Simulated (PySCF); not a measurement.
**A survey of 31P NMR shifts**

- shieldings: GIAO PBE0/pcSseg-1
- structure optimised with GFN2-xTB
- run in PySCF 2.14.0 with density-fitted response routines
- relativity neglected, one computed conformer, isolated molecule, averaged over atoms made equivalent by symmetry, fast rotation or ring inversion

Shieldings were converted by a linear fit to measured shifts: 31P (scatter 18.1 ppm rms vs H3PO4, solution or neat liquid). A few per cent of atoms miss by over 2 rms, more outside the fitted compound classes.

Task: Give the 31P shifts of `CCC[P@@H](=O)[C@H](C)CC`, `CCC[P@@H](=O)CC(C)C`, `C#CCP1(=NC)CC=CC1`.

Result: 
| compound | environment | δ (ppm) |
| --- | --- | --- |
| CCC[P@@H](=O)[C@H](C)CC | phosphorus bonded to 2 C, O, H | -2.7 |
| CCC[P@@H](=O)CC(C)C | phosphorus bonded to 2 C, O, H | -5.7 |
| C#CCP1(=NC)CC=CC1 | phosphorus bonded to 3 C, N, in a 5-membered ring | 9.6 |

Task: Match the shifts 189.8, 111.2, 48.7, -1.9, -23.3 ppm to `C=CCn1cc(C)pc1C`, `O=[P@@H](C[SiH3])C(F)=C(F)F`, `CC(C)(C)c1ncccp1`, `C=P1(n2cccc2)CCC1`, `C#C[P@@]1(=N)C[C@@H](C)[C@@H]1C=C`.

Result: 189.8: CC(C)(C)c1ncccp1 (phosphorus bonded to 2 C, in a 6-membered ring); 111.2: C=CCn1cc(C)pc1C (phosphorus bonded to 2 C, in a 5-membered ring); 48.7: C=P1(n2cccc2)CCC1 (phosphorus bonded to 3 C, N, in a 4-membered ring); -1.9: O=[P@@H](C[SiH3])C(F)=C(F)F (phosphorus bonded to 2 C, O, H); -23.3: C#C[P@@]1(=N)C[C@@H](C)[C@@H]1C=C (phosphorus bonded to 3 C, N, in a 4-membered ring).

Time and hardware: 8 timed runs behind this (PBE0/pcSseg-1 NMR shielding; inputs of 15 to 26 atoms) took 54 s to 2.4 min of wall time each (median 75 s), on one thread of various Arm Neoverse processors (where recorded). Some hosts were shared with other jobs, which can slow a run.
